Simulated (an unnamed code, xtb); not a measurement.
System: LiI, net charge 0, singlet state. SMILES: [Li][I]

Atoms: Li1, I2. Bonds: Li1-I2.

Optimised bond lengths (Å) and angles (degrees) at several levels: GFN2-xTB with xtb; HF/def2-TZVP with the unnamed code; PBE0/def2-TZVP with the unnamed code; wB97X-V/def2-TZVP with the unnamed code; MP2/def2-TZVP with the unnamed code.

| coordinate | GFN2-xTB | HF/def2-TZVP | PBE0/def2-TZVP | wB97X-V/def2-TZVP | MP2/def2-TZVP |
|---|---|---|---|---|---|
| Li1-I2 | 2.503 | 2.419 | 2.388 | (withheld) | 2.423 |

Q: Complete the blanks.

A: 
- Li1-I2, wB97X-V/def2-TZVP: 2.391
